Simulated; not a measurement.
A nudged elastic band was laid between two geometries of BFH5NOSi (10 atoms, charge 0, multiplicity 1).

Computed with RKS B3LYP-D4/6-31G* in the program.

```yaml
movable_images: 9
climbing_image: yes
spring: 5.0 eV/Å²
optimiser: quadratic models (default)
start_path: IDPP
force_threshold: 0.03 eV/Å
iteration_limit: 41
end_points: relaxed
```

Initial state:

```xyz
10
Properties=species:S:1:pos:R:3
N -1.645 0.131 0.454
Si -0.280 -0.906 0.405
O 0.940 -0.481 -0.691
B 1.607 0.681 -0.809
F 1.316 1.709 0.004
H -1.568 1.065 0.840
H -2.350 0.091 -0.271
H -0.740 -2.234 -0.052
H 0.340 -0.938 1.749
H 2.463 0.831 -1.627
```

Final state:

```xyz
10
Properties=species:S:1:pos:R:3
N -1.841 -0.294 0.537
Si -0.170 -0.679 0.556
O 0.859 0.602 0.187
B 1.606 0.884 -0.897
F 2.309 2.014 -0.913
H -2.244 0.311 1.242
H -2.347 -0.226 -0.338
H 0.049 -1.749 -0.448
H 0.196 -1.078 1.931
H 1.667 0.164 -1.853
```

Which bonds break or form, and what moves?

No bond is made or broken. The dihedral Si2–O3–B4–F5 changes from -1 to 178° by way of a nearly straight angle Si2–O3–B4 (up to 170°), not by a turn about the bond.

Give the energies along the band, and the barrier.

The forces met the threshold. The highest image is number 5 of 0 to 10, 0.111 eV above the first end and 0.088 eV above the last; the last end lies 0.023 eV above the first. A vibrational analysis at the climbing image gives one clearly imaginary mode, 86i cm⁻¹: a first-order saddle point.

| image | path coordinate (Å) | energy (eV) | angle Si2–O3–B4 (°) |
| --- | --- | --- | --- |
| 0 | 0.00 | 0.000 | 129 |
| 1 | 0.43 | 0.007 | 133 |
| 2 | 0.85 | 0.024 | 140 |
| 3 | 1.28 | 0.053 | 151 |
| 4 | 1.70 | 0.091 | 165 |
| 5 | 2.13 | 0.111 | 170 |
| 6 | 2.50 | 0.098 | 161 |
| 7 | 2.86 | 0.066 | 149 |
| 8 | 3.23 | 0.037 | 139 |
| 9 | 3.60 | 0.025 | 134 |
| 10 | 3.96 | 0.023 | 132 |

What is the geometry of the highest image?


```xyz
10
Properties=species:S:1:pos:R:3
N -1.841 -0.114 0.603
Si -0.294 -0.843 0.458
O 0.902 0.111 -0.180
B 1.756 0.851 -0.891
F 1.691 2.183 -0.830
H -2.004 0.636 1.264
H -2.439 -0.020 -0.209
H -0.464 -2.011 -0.437
H 0.178 -1.207 1.812
H 2.598 0.362 -1.587
```

What are the harmonic wavenumbers there?

86i, 43, 73, 258, 283, 428, 453, 565, 748, 823, 870, 928, 931, 951, 960, 1129, 1253, 1499, 1627, 2271, 2287, 2661, 3566, 3659 cm⁻¹.

The band took 37 iterations and roughly 17 core-minutes.

Run time: 17 min on 1 thread of Arm Neoverse V2, with other jobs on the host, peak memory 0.16 GiB.
